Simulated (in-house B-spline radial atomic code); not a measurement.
Orbital energies and mean radii along the 36-electron series, configuration [Ar] 3d10 4s2 4p6. The effective charge is n√(-2ε), a non-relativistic measure. Computed with a radial B-spline atomic code at the basis-set limit: Dirac-Hartree-Fock, average of the configuration, finite nuclei.

| ion | Z | energy of 3p1/2 (Eh) | mean radius of 3p1/2 (bohr) | energy of 3p3/2 (Eh) | mean radius of 3p3/2 (bohr) | energy of 4p3/2 (Eh) | mean radius of 4p3/2 (bohr) | effective charge of 3p1/2 |
| --- | --- | --- | --- | --- | --- | --- | --- | --- |
| Cf62+ | 98 | -367.97 | 0.12303 | -320.43 | 0.14137 | -159.29 | 0.28568 | 81.384 |
| Es63+ | 99 | ? | ? | ? | ? | ? | ? | ? |
| Fm64+ | 100 | ? | ? | ? | ? | ? | ? | ? |
| Md65+ | 101 | -403.42 | 0.11704 | -347.45 | 0.13611 | -173.63 | 0.27427 | 85.215 |
| No66+ | 102 | -415.79 | 0.11511 | -356.71 | 0.13444 | -178.55 | 0.27066 | 86.512 |
| Lr67+ | 103 | -428.45 | 0.11321 | -366.11 | 0.1328 | -183.54 | 0.26713 | 87.819 |
| Rf68+ | 104 | -441.42 | 0.11134 | -375.64 | 0.13119 | -188.61 | 0.26368 | 89.137 |
| Db69+ | 105 | -454.69 | 0.1095 | -385.29 | 0.12962 | -193.75 | 0.26031 | 90.467 |
| Sg70+ | 106 | -468.28 | 0.10769 | -395.08 | 0.12808 | -198.96 | 0.25702 | 91.809 |

**Question.** Fill in the row of Es63+.

**Answer.** energy of 3p1/2 (Eh): -379.52; mean radius of 3p1/2 (bohr): 0.121; energy of 3p3/2 (Eh): -329.31; mean radius of 3p3/2 (bohr): 0.13958; energy of 4p3/2 (Eh): -164; mean radius of 4p3/2 (bohr): 0.28178; effective charge of 3p1/2: 82.652.

**Question.** Fill in the row of Fm64+.

**Answer.** energy of 3p1/2 (Eh): -391.33; mean radius of 3p1/2 (bohr): 0.119; energy of 3p3/2 (Eh): -338.32; mean radius of 3p3/2 (bohr): 0.13783; energy of 4p3/2 (Eh): -168.77; mean radius of 4p3/2 (bohr): 0.27798; effective charge of 3p1/2: 83.928.

**Question.** How does the screening of 3p1/2 change?

**Answer.** Z less the effective charge goes from 16.62 at Z = 98 to 14.19 at Z = 106.

Time and hardware: 9 timed runs behind this needed 0.47 to 0.68 s of wall time each (median 0.61 s), on one thread (processor not recorded).
